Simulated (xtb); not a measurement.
xtb input (GFN2-xTB):

```bash
xtb mol.xyz --gfn 2 --ohess tight --chrg -1 --uhf 0
```
mol.xyz:
```
10

N      2.21677232    -0.43035788     0.81412814
C      0.89598876    -0.23124018     0.28563101
C      0.12117846    -1.22871482    -0.23817349
C     -1.18489825    -0.97522740    -0.65241458
S     -1.37174365     0.76965682    -0.38441058
C      0.19630765     1.01161327     0.31697818
H      2.64221362    -1.19533739     0.33525214
H      2.78833087     0.40396926     0.77946831
H      0.50554324    -2.21961524    -0.29115214
H      0.58766869     1.99322299     0.72755507
```

End of the output:

```
optimized geometry written to: xtbopt.xyz

           -------------------------------------------------
          | TOTAL ENERGY              -16.874109995966 Eh   |
          | TOTAL ENTHALPY            -16.800147793589 Eh   |
          | TOTAL FREE ENERGY         -16.836081871079 Eh   |
          | GRADIENT NORM               0.000306411225 Eh/α |
          | HOMO-LUMO GAP               3.099234097152 eV   |
           -------------------------------------------------

------------------------------------------------------------------------
------------------------------------------------------------------------
 total:
 SCF:
 ANC optimizer:
 analytical hessian:
```
